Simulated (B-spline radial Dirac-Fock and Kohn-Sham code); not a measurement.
**Elastic scattering of 318 eV electrons by the free bohrium atom**

Model: relativistic (Dirac) partial waves in the static field of the Dirac-Fock atom with Furness-McCarthy exchange, without polarisation or absorption potentials. Program: an atomic code on a B-spline grid.

The run's input, task.json:

```json
{"items": [{
  "Z": 107,
  "q": 0,
  "cfg": [[1, 0, 2], [2, 0, 2], [2, 1, 6], [3, 0, 2], [3, 1, 6], [3, 2, 10], [4, 0, 2], [4, 1, 6], [4, 2, 10], [4, 3, 14], [5, 0, 2], [5, 1, 6], [5, 2, 10], [5, 3, 14], [6, 0, 2], [6, 1, 6], [6, 2, 5], [7, 0, 2]],
  "A": 270,
  "rrms": 5.9733,
  "do": "elastic",
  "energies": [[318.0, 0]],
  "theta": [5, 10, 15, 20, 25, 30, 35, 40, 45, 50, 55, 60, 65, 70, 75, 80, 85, 90, 95, 100, 105, 110, 115, 120, 125, 130, 135, 140, 145, 150, 155, 160, 165, 170, 175]
}]}
```

Launch: `python xray2_run.py task.json out`

| θ (°) | dσ/dΩ (Å²/sr) | Sherman function |
| --- | --- | --- |
| 5 | 23.3 | -0.002 |
| 10 | 8.80 | -0.008 |
| 15 | 1.80 | -0.042 |
| 20 | 0.294 | -0.159 |
| 25 | 0.488 | 0.008 |
| 30 | 0.725 | 0.071 |
| 35 | 0.647 | 0.119 |
| 40 | 0.375 | 0.198 |
| 45 | 0.120 | 0.396 |
| 50 | 0.00896 | 0.955 |
| 55 | 0.0436 | -0.667 |
| 60 | 0.144 | -0.383 |
| 65 | 0.221 | -0.293 |
| 70 | 0.228 | -0.257 |
| 75 | 0.175 | -0.236 |
| 80 | 0.104 | -0.183 |
| 85 | 0.0550 | 0.040 |
| 90 | 0.0419 | 0.429 |
| 95 | 0.0511 | 0.506 |
| 100 | 0.0583 | 0.442 |
| 105 | 0.0489 | 0.391 |
| 110 | 0.0281 | 0.298 |
| 115 | 0.0156 | -0.231 |
| 120 | 0.0290 | -0.487 |
| 125 | 0.0686 | -0.309 |
| 130 | 0.114 | -0.208 |
| 135 | 0.138 | -0.160 |
| 140 | 0.121 | -0.141 |
| 145 | 0.0698 | -0.145 |
| 150 | 0.0177 | -0.175 |
| 155 | 0.00745 | 0.355 |
| 160 | 0.0689 | 0.090 |
| 165 | 0.199 | 0.037 |
| 170 | 0.360 | 0.017 |
| 175 | 0.492 | 0.007 |

The total elastic cross section is 4.04 Å², the first transport cross section 1.19 Å² and the second, weighted with (3/2) sin²θ, 1.42 Å². The mean deflection is ⟨1 − cos θ⟩ = 0.296, and 11 % of the collisions scatter beyond 90°.

On this grid of angles the cross section has minima near 20°, 50°, 90°, 115°, 155°, from interference among the few low partial waves with large phase shifts.

Values without a named source are computed, but for edge energies of neutral atoms, which are taken from tables.
